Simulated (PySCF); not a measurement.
An unknown gives this computed stick spectrum. Computed with PySCF 2.14.0, density-fitted response routines, TDDFT CAM-B3LYP/def2-SVPD, vertical, gas phase, core orbitals frozen in the response. Geometries: PBE0-D3(BJ)/def2-SVP, one conformer each.

```
state  λ (nm)       f
   S1   283.3  0.0003
   S2   187.5   0.020
   S3   167.2   0.060
   S4   166.3   0.243
   S5   164.9   0.147
   S6   161.2   0.166
   S7   157.3  0.0069
   S8   157.1   0.112
   S9   154.7  0.0084
  S10   153.1  0.0083
```

Question: Which structure fits? All have the formula C4H11NSi.
A. `CCC/C=N/[SiH3]`
B. `C1CC[SiH]1NC`
C. `C1CC1N(C)[SiH3]`
D. `C([Si@@H](C)N=C)C`

Answer: A. Its S1 lies at 4.38 eV; the nearest of the others has S1 at 4.09 eV. S1 is HOMO→LUMO (95%). Löwdin shares by element: HOMO nitrogen 57%, carbon 20% or more, silicon 9%; LUMO carbon 41% or more, nitrogen 30%, silicon 6% (atoms not listed hold the other 23%). At the same level the other candidates give, for their lowest levels:
- `CN[SiH]1CCC1`: 205 nm (f 0.003); 183 nm (f 0.031); 176 nm (f 0.131); 175 nm (f 0.001); 172 nm (f 0.001); T1 5.80 eV; HOMO -7.89, LUMO 1.37 eV
- `C=N[Si@H](C)CC`: 303 nm (f 0.000); 180 nm (f 0.004); 174 nm (f 0.108); 168 nm (f 0.022); 164 nm (f 0.068); T1 3.46 eV; HOMO -8.33, LUMO 0.45 eV
- `CN([SiH3])C1CC1`: 204 nm (f 0.016); 188 nm (f 0.016); 182 nm (f 0.018); 177 nm (f 0.033); 171 nm (f 0.021); T1 5.88 eV; HOMO -7.81, LUMO 1.31 eV

Conformer computed: `[CH3:1][CH2:2][CH2:3]/[CH:4]=[N:5]/[SiH3:6]`: C1–C2–C3–C4 65°, C2–C3–C4–N5 -124°.
Triplets come from the Tamm–Dancoff approximation.

Run times: 4 timed runs behind this (TDDFT CAM-B3LYP/def2-SVPD; inputs of 17 atoms) took 53 s to 2.6 min of wall time each, on one thread (processor not recorded).
